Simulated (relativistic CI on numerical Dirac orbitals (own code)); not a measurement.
**Judd-Ofelt analysis for No4+**

Computed by Dirac-Coulomb-Breit CI, separate exchange-only KLI orbitals for each configuration, QED by a radiative potential, valence Slater integrals scaled by 0.75 (own radial code, finite nucleus).

Configuration 5f12 alone, in intermediate coupling. Take Ω₂ = 2.62, Ω₄ = 0.76, Ω₆ = 1.31 (10⁻²⁰ cm²) and refractive index n = 1.57 as given. A_ED = 64π⁴e²ν³ n(n² + 2)²/[27h(2J + 1)] Σ Ω_λ |U^λ|², in Gaussian units with ν in cm⁻¹, and A_MD is n³ times the free-ion magnetic-dipole rate; a dash marks a rate that is forbidden or under 2 % of the level's free-ion decay.

Emitting level 1S_0 at 75084 cm⁻¹ (radiative decay alone: multiphonon quenching in a host is left out, and the level can lie too high or too low):

```
  To  ν (cm⁻¹)  U² squared  U⁴ squared  U⁶ squared  Free-ion A(M1) (s⁻¹)
3H_6     75084      0.0000      0.0000      0.0000                     -
3F_4     71750      0.0000      0.0343      0.0000                     -
1D_2     61350      0.0465      0.0000      0.0000                     -
3H_5     57607      0.0000      0.0000      0.0000                     -
3F_4     53881      0.0000      0.1453      0.0000                     -
3F_3     52983      0.0000      0.0000      0.0000                     -
3P_0     44387      0.0000      0.0000      0.0000                     -
3P_2     43063      0.0035      0.0000      0.0000                     -
1I_6     39256      0.0000      0.0000      0.4457                     -
3H_4     36929      0.0000      0.3321      0.0000                     -
3P_1     36165      0.0000      0.0000      0.0000                   633
1D_2     25875      0.5035      0.0000      0.0000                     -
```

(1) Give the rates, branching ratios and the radiative lifetime.

Answers

(1) The rates are:

| To | λ (nm) | A_ED (s⁻¹) | A_MD (s⁻¹) | β (%) |
| --- | --- | --- | --- | --- |
| 3H_6 | 133 | 0 | 0 | 0.0 |
| 3F_4 | 139 | 24200 | 0 | 7.5 |
| 1D_2 | 163 | 70800 | 0 | 22.1 |
| 3H_5 | 174 | 0 | 0 | 0.0 |
| 3F_4 | 186 | 43500 | 0 | 13.5 |
| 3F_3 | 189 | 0 | 0 | 0.0 |
| 3P_0 | 225 | 0 | 0 | 0.0 |
| 3P_2 | 232 | 1830 | 0 | 0.6 |
| 1I_6 | 255 | 88900 | 0 | 27.7 |
| 3H_4 | 271 | 32000 | 0 | 10.0 |
| 3P_1 | 277 | 0 | 2450 | 0.8 |
| 1D_2 | 386 | 57500 | 0 | 17.9 |

τ_rad = 3.11e-06 s. Computed level positions enter as ν³, so measured ones would change the rates. For the strongest line (255 nm) and an assumed effective width Δλ = 1.9 nm (300 cm⁻¹), the Füchtbauer-Ladenburg formula σ = λ⁴A/(8πcn²Δλ) gives a peak emission cross-section of 10 × 10⁻²⁰ cm². The line to 1D_2 has a large U² element and is therefore hypersensitive to the surroundings through Ω₂.

Timing: the calculation behind this took 0.42 s of wall time on one thread (processor not recorded).
